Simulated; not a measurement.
Values are calculated unless marked as measured or tabulated.
Pu+, configuration [Rn] 5f6 7s1. Level of theory: scalar-relativistic Kohn-Sham, PBEsol, spin-unpolarised, spherical densities, finite nucleus; Fermi nuclear charge, rms radius 5.8948 fm (a radial shooting solver on a logarithmic mesh with Libxc functionals).

Unscreened Slater integrals over Kohn-Sham orbitals (cm^-1).

\begin{tabular}{lr}
integral & value \\ \hline
F0(5f,5f) & 143930 \\
F2(5f,5f) & 69295 \\
F4(5f,5f) & 44525 \\
F6(5f,5f) & 32435 \\
F0(5f,7s) & 65936 \\
G3(5f,7s) & 4967.8 \\
F0(5f,6p) & 121950 \\
F2(5f,6p) & 55412 \\
G2(5f,6p) & 39919 \\
G4(5f,6p) & 28719 \\
F0(5f,6s) & 140150 \\
G3(5f,6s) & 45813 \\
F0(7s,7s) & 52676 \\
F0(7s,6p) & 64429 \\
G1(7s,6p) & 6626.6 \\
F0(7s,6s) & 65980 \\
G0(7s,6s) & 2610.5 \\
F0(6p,6p) & 111510 \\
F2(6p,6p) & 60776 \\
F0(6p,6s) & 122510 \\
G1(6p,6s) & 75540 \\
F0(6s,6s) & 139180 \\
\end{tabular}

Derived for the open shells (J is the average intra-shell exchange parameter used in DFT+U). 5f: F4/F2 = 0.643, F6/F2 = 0.468, J = (286 F2 + 195 F4 + 250 F6)/6435 = 5689 cm^-1.

Run time: the run behind this took 0.18 s on one thread (processor not recorded).
